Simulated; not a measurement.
The numbers below are computed, except where a source is named.
Kinetic energies: the exact non-interacting value of the Kohn-Sham orbitals and orbital-free approximations, as 100 (|E| - |E exact|)/|E exact|, negative where the magnitude is too small. Species: Ac2+ [Rn] 7s1; Hs15+ [Rn] 5f7; Au+ [Xe] 4f14 5d10. Level of theory: non-relativistic Kohn-Sham, PBE, spin-polarised, spherical densities, point nucleus (a radial shooting solver on a logarithmic mesh with Libxc functionals). Every spin shell is full or empty, so the densities are truly spherical. Functionals are evaluated on that one density, not self-consistently.

\begin{tabular}{lrrr}
functional & Ac2+ & Hs15+ & Au+ \\ \hline
exact (hartree) & 23720.5 & 37473.8 & 17864.5 \\
Thomas-Fermi & -4.45 & -4.20 & -4.65 \\
von Weizsacker & -65.85 & -67.91 & -64.44 \\
TF + vW & +29.71 & +27.89 & +30.91 \\
TF + vW/9 & -0.65 & -0.64 & -0.69 \\
TF + vW/5 & +2.39 & +2.21 & +2.47 \\
LC94 & +0.04 & +0.03 & +0.01 \\
revAPBEK & +0.19 & +0.16 & +0.17 \\
Perdew 92 & -0.64 & -0.63 & -0.69 \\
Thakkar & -0.79 & -0.86 & -0.79 \\
Pearson & -0.79 & -0.76 & -0.85 \\
LKT & +15.30 & +14.27 & +15.98 \\
PG1 & +11.91 & +11.09 & +12.46 \\
Ernzerhof & -0.45 & -0.46 & -0.48 \\
\end{tabular}

Run times: 3 timed runs behind this took 0.4 to 0.45 s of wall time each, on one thread (processor not recorded).
